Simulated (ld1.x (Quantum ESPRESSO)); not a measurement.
Configuration tests for tantalum (TM)

| Quantity | Value |
| --- | --- |
| Element | Ta |
| Generator | ld1.x (Quantum ESPRESSO) 7.5 |
| Type | norm-conserving Troullier–Martins (Kleinman–Bylander form) |
| Functional | LDA (PZ) |
| Relativity | scalar-relativistic |
| Frozen core | [Kr] 4d10 4f14 5s2 |
| Valence charge | 11 |
| Reference configuration | 5p6 5d3 6s1 6p0 (charge +1) |
| Partial waves | 6s (bound): rc 2.55 bohr; 5p (bound): rc 1.45 bohr; 5d (bound): rc 1.85 bohr |
| Local potential | all-electron potential smoothed inside 1.15 bohr (lloc = -1) |
| Core correction | a·sin(br)/r model core inside 0.65 bohr |

Energies are relative to the spin-unpolarised reference configuration 5p6 5d3 6s1 6p0; without spin polarisation the order of configurations can differ from experiment. Spin-polarised rows fill each open shell by Hund’s rule, majority spin first. Not all tests gave a result: 3 of 9 tests not solved or not reliable. Left out of the table: 5p6 5d3 6s2 6p0 (solver errors, printed error -6.4 eV); 5p6 5d3.5 6s1.5 6p0 (solver errors, printed error +10.1 eV); 5p6 5d3 6s2 6p0 (spin-polarised) (solver errors, printed error -904 eV).

```
           valence configuration  charge  ΔE all-electron (eV)  error AE − PS (meV)
                 5p6 5d3 6s0 6p0      +2                15.309                  -11
                 5p6 5d2 6s0 6p0      +3                39.236                  -13
                 5p6 5d2 6s2 6p0      +1                -0.790                  -56
                 5p6 5d3 6s0 6p1      +1                 5.187                  +69
                 5p6 5d3 6s0 6p2       0                 0.085                 +100
5p6 5d3 6s1 6p0 (spin-polarised)      +1                -1.976                  +22
```

Note: ghost states, extra bound levels that the all-electron valence spectrum of the same l lacks: s at -295.7 eV, s at -18.2 eV. A true bound ghost makes a file unfit for plane-wave use.

Time and hardware: the calculation behind this needed 3.1 s of wall time on one thread (processor not recorded).
